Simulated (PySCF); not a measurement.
A small calculation by hand: chemical shift, span and skew from a shielding tensor

Ge(OH)3(PH2) (GeH5O3P), SMILES [Ge]([OH])([PH2])([OH])[OH]. Atoms are numbered in the order given.

```xyz
10

O     -0.3793     0.0968     1.8622
Ge    -0.2540     0.0161     0.0911
O     -1.1097     1.5038    -0.4027
O     -1.1098    -1.4382    -0.4686
P      1.8847    -0.1447    -0.7937
H     -0.7782     0.9365     2.1330
H     -1.2914     1.5408    -1.3514
H     -1.8658    -1.6431     0.0999
H      2.1885    -1.2725     0.0286
H      2.3953     0.7952     0.1539
```
Charge 0, spin multiplicity 1.

The structure is a stationary point at B3LYP-D3(BJ)/def2-SVP. This is a generated structure with no PubChem entry under its InChIKey; it may be hypothetical. One conformer was computed; it need not be the lowest.

GIAO shieldings from PBE0/pcSseg-1 (PySCF), non-relativistic, no solvent. The symmetric part of the tensor of P5 has the principal values 532.8, 601.3, 621.9 ppm. The same nucleus in PH3 has σ = 586.6 ppm at this level (PySCF, at its B3LYP-D3(BJ)/def2-TZVP geometry).

Question: Work out the isotropic shielding, the ³¹P shift against PH3, the span and the skew.

Answer: 
σ(iso) = (σ11 + σ22 + σ33)/3 = 585.3 ppm. δ = σ(ref) − σ(iso) = 586.6 − (585.3) = 1.3 ppm. The two geometries were optimised in different basis sets, which can alter a ³¹P shielding by as much as this, so the sign of so small a shift is not settled.
Span Ω = σ33 − σ11 = 89.1 ppm. Skew κ = 3(σ(iso) − σ22)/Ω = -0.54. Tumbling in solution averages the tensor to δ; in a static solid the shielding alone would spread this spin-1/2 line over Ω.
